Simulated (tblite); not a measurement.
Compound: C7H13FOSi.
Atom-mapped SMILES: `[CH3:1]/[C:2](=[C:3](\[SiH3:4])[C:5](=[O:6])[F:7])[CH:8]([CH3:9])[CH3:10]` (hydrogens: H11, H12, H13 on C1; H14, H15, H16 on Si4; H17 on C8; H18, H19, H20 on C9; H21, H22, H23 on C10)

Geometry (GFN2-xTB, Å), atoms numbered from 1 in this order:
```
atom  x, y, z in Å
C1     0.614   -0.527   -1.466
C2     0.171   -0.043   -0.122
C3     1.072    0.058    0.878
Si4    2.902   -0.413    0.676
C5     0.702    0.532    2.192
O6    -0.067    1.361    2.554
F7     1.447   -0.109    3.170
C8    -1.296    0.260    0.038
C9    -1.682    1.445   -0.853
C10   -2.159   -0.967   -0.272
H11   -0.204   -0.552   -2.178
H12    1.034   -1.529   -1.388
H13    1.395    0.122   -1.858
H14    3.664   -0.073    1.869
H15    2.961   -1.850    0.394
H16    3.425    0.342   -0.468
H17   -1.492    0.553    1.071
H18   -1.079    2.314   -0.601
H19   -2.728    1.696   -0.693
H20   -1.543    1.216   -1.907
H21   -2.063   -1.279   -1.309
H22   -3.203   -0.730   -0.085
H23   -1.876   -1.800    0.368
```

All values are computed: GFN2-xTB (tblite) harmonic vibrations without scaling, gas phase. The method is semi-empirical: single wavenumbers can be off by several per cent or more. Modes of hydrogen on silicon can be 10 to 20 % off. One conformer, not necessarily the lowest. The optimisation stopped once no atom felt more than 0.01 eV/Å.

Lowest wavenumbers of the output (negative numbers stand for imaginary wavenumbers):
```
mode    cm-1
  1     -52.7
  2      43.4
  3      68.2
  4      70.2
  5     105.3
  6     162.9
  7     170.4
  8     201.5
  9     210.9
 10     225.1
```

**Question.** Is this structure a minimum?

**Answer.** Not by this Hessian. 1 mode is imaginary beyond 20i (53i cm⁻¹), so at this level the point lies at or near a first-order saddle. The curvature is small, so loose convergence or finite differences may be the whole cause.

**Question.** Which atoms move in the imaginary mode?

**Answer.** 53i: H12 (methyl hydrogen) 19 %, H13 (methyl hydrogen) 18 %, C9 (methyl carbon) 12 %. These are shares of the mass-weighted motion.

**Question.** What is the remedy?

**Answer.** Step along that mode in both directions, optimise again with tighter thresholds and repeat the frequencies. The zero-point energy of this point (111.8 kcal/mol) counts the 62 real modes alone, and thermal corrections from it aren't those of a minimum.
